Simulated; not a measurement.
At4+, configuration [Hg] 6p1.

Calculated with a radial shooting solver on a logarithmic mesh with Libxc functionals: scalar-relativistic Kohn-Sham, r2SCAN, spin-polarised, spherical densities, finite nucleus; open shells are filled with parallel spins first (spin-orbit coupling, left out, can overturn this in heavy ions); meta-GGA in the generalised Kohn-Sham scheme; Fermi nuclear charge, rms radius 5.5391 fm.

Energy parts (eV):
total: -622030.67
kinetic: 710198.92
electron-nucleus: -1554805.14
Hartree: 233742.38
exchange-correlation: -11166.84

Orbitals (lengths in bohr, moments of r in powers of bohr; <r^-3> diverges for s and p1/2):
| orbital | occ. | eigenvalue (eV) | <r^-3> |
|---|---|---|---|
| 1s up | 1 | -96014.98 | - |
| 1s down | 1 | -96014.93 | - |
| 2s up | 1 | -17474.21 | - |
| 2s down | 1 | -17474.21 | - |
| 2p up | 3 | -14869.99 | 34190 |
| 2p down | 3 | -14869.97 | 34190 |
| 3s up | 1 | -4308.548 | - |
| 3s down | 1 | -4308.535 | - |
| 3p up | 3 | -3566.688 | 8061 |
| 3p down | 3 | -3566.669 | 8061 |
| 3d up | 5 | -2841.942 | 952.0 |
| 3d down | 5 | -2841.923 | 952.0 |
| 4s up | 1 | -1054.905 | - |
| 4s down | 1 | -1054.868 | - |
| 4p up | 3 | -810.9513 | 2020 |
| 4p down | 3 | -810.9132 | 2020 |
| 4d up | 5 | -537.5879 | 213.6 |
| 4d down | 5 | -537.5440 | 213.6 |
| 4f up | 7 | -239.0857 | 44.93 |
| 4f down | 7 | -239.0354 | 44.94 |
| 5s up | 1 | -232.0321 | - |
| 5s down | 1 | -231.9139 | - |
| 5p up | 3 | -161.7170 | 406.1 |
| 5p down | 3 | -161.6375 | 405.7 |
| 5d up | 5 | -82.4233 | 31.43 |
| 5d down | 5 | -82.2429 | 31.60 |
| 6s up | 1 | -58.8402 | - |
| 6s down | 1 | -57.4469 | - |
| 6p up | 1 | -42.6084 | 64.86 |
| 6p down | 0 | -40.7896 | 67.41 |
| 7s up | 0 | -22.9579 | - |
| 5f up | 0 | -21.5755 | 1.452 |
| 5f down | 0 | -20.1673 | 1.642 |

The highest occupied level is 6p up at -42.608 eV. The spin density at the nucleus is -22.90 e/bohr^3 (1s -1.09, 2s 0.48, 3s 0.66, 4s 0.60, 5s 2.66, 6s -26.21). Spin moment in Bohr magnetons: 1. Summed over all electrons, <r^2> = 40.03 bohr^2, which gives a Langevin (diamagnetic) susceptibility term of -31.7 x 10^-6 cm^3/mol. For comparison, the ionisation energy in NIST's Atomic Spectra Database is 50.390 eV (semi-empirical). In exact Kohn-Sham theory the highest level is minus the ionisation energy, but local and semilocal functionals leave it too shallow, through self-interaction and a potential that decays too fast; potentials with the right tail come closer. The electron density at the nucleus is 3.806e+06 e/bohr^3 (large components only).

The calculation behind this took 0.37 s on one thread (processor not recorded).
